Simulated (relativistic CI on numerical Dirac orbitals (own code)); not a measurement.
Charge states of thorium

These numbers are calculated, not measured: Dirac-Coulomb-Breit CI, separate exchange-only KLI orbitals for each configuration, QED by a radiative potential, valence Slater integrals scaled by 0.9 (own radial code, finite nucleus).

Each species is treated in one configuration, given outside its closed core. Radial values are for the open shell of highest l, unscaled and averaged over j; ζ includes the Breit term. Labels give the leading LS character, summed over repeated terms.

| Ion | Configuration | Its lowest level | LS weight (%) | g_J | g√(J(J+1)) | F² (cm⁻¹) | F⁴ (cm⁻¹) | Next level | E (cm⁻¹) |
| --- | --- | --- | --- | --- | --- | --- | --- | --- | --- |
| Th | 6d²7s² | ³F2 | 95 | 0.683 | 1.67 | 31220 | 20400 | ³F3 | 1886.2 |
| Th⁺ | 6d7s² | ²D3/2 | 100 | 0.799 | 1.55 |  |  | ²D5/2 | 3258.2 |
| Th²⁺ | 5f6d | ³H°4 | 65 | 0.875 | 3.91 |  |  | ³F°2 | 2025.3 |
| Th³⁺ | 5f | ²F°5/2 | 100 | 0.856 | 2.53 |  |  | ²F°7/2 | 3835.4 |
| Th⁴⁺ | 4f¹⁴5d¹⁰6s²6p⁶ | ¹S0 | 100 |  | 0.00 |  |  |  |  |
| Th⁵⁺ | 4f¹⁴5d¹⁰6s²6p⁵ | ²P°3/2 | 100 | 1.334 | 2.58 |  |  | ²P°1/2 | 71834 |
| Th⁶⁺ | 4f¹⁴5d¹⁰6s²6p⁴ | ³P2 | 74 | 1.368 | 3.35 | 62480 |  | ¹S0 | 16387 |
| Th⁷⁺ | 4f¹⁴5d¹⁰6s²6p³ | J = 3/2 (mixed) | 42 | 1.433 | 2.77 | 63810 |  | ⁴S°3/2 | 68021 |
| Th⁸⁺ | 4f¹⁴5d¹⁰6s²6p² | ³P0 | 75 |  | 0.00 | 65070 |  | ³P1 | 73413 |
| Th⁹⁺ | 4f¹⁴5d¹⁰6s²6p | ²P°1/2 | 100 | 0.665 | 0.58 |  |  | ²P°3/2 | 88350 |
| Th¹⁰⁺ | 4f¹⁴5d¹⁰6s² | ¹S0 | 100 |  | 0.00 |  |  |  |  |
| Th¹¹⁺ | 4f¹⁴5d¹⁰6s | ²S1/2 | 100 | 2.001 | 1.73 |  |  |  |  |
| Th¹²⁺ | 4f¹⁴5d¹⁰ | ¹S0 | 100 |  | 0.00 |  |  |  |  |
| Th¹³⁺ | 4f¹⁴5d⁹ | ²D5/2 | 100 | 1.199 | 3.55 |  |  | ²D3/2 | 58359 |
| Th¹⁴⁺ | 4f¹⁴5d⁸ | ³F4 | 90 | 1.224 | 5.47 | 120400 | 82660 | J = 2 (mixed) | 13682 |
| Th¹⁵⁺ | 4f¹⁴5d⁷ | ⁴F9/2 | 65 | 1.247 | 6.20 | 121900 | 83800 | J = 3/2 (mixed) | 19180 |
| Th¹⁶⁺ | 4f¹⁴5d⁶ | ? | ? | ? | ? | ? | ? | ? | ? |
| Th¹⁷⁺ | 4f¹⁴5d⁵ | J = 5/2 (mixed) | 30 | 1.423 | 4.21 | 124800 | 85980 | J = 5/2 (mixed) | 45488 |
| Th¹⁸⁺ | 4f¹⁴5d⁴ | ³P0 | 57 |  | 0.00 | 126200 | 87020 | ⁵D1 | 52587 |
| Th¹⁹⁺ | 4f¹⁴5d³ | ⁴F3/2 | 52 | 0.674 | 1.31 | 127500 | 88030 | ⁴F5/2 | 55978 |
| Th²⁰⁺ | 4f¹⁴5d² | ³F2 | 77 | 0.755 | 1.85 | 128900 | 89020 | ³P0 | 34195 |
| Th²¹⁺ | 4f¹⁴5d | ²D3/2 | 100 | 0.798 | 1.54 |  |  | ²D5/2 | 74569 |
| Th²²⁺ | 4f¹⁴ | ¹S0 | 100 |  | 0.00 |  |  |  |  |
| Th²³⁺ | 4d¹⁰4f¹⁴5s²5p⁵ | ²P°3/2 | 100 | 1.332 | 2.58 |  |  | ²P°1/2 | 453240 |

Fill in the row of Th¹⁶⁺.

Its lowest level J = 4 (mixed); LS weight (%) 42; g_J 1.297; g√(J(J+1)) 5.80; F² (cm⁻¹) 123400; F⁴ (cm⁻¹) 84910; Next level J = 2 (mixed); E (cm⁻¹) 11723.

With one configuration, terms of near-neutral atoms and ions can be 10 to 25 % off, and close levels can change places.

Run times: 24 timed runs behind this needed 0.13 to 0.4 s of wall time each (median 0.18 s), on one thread (processor not recorded).
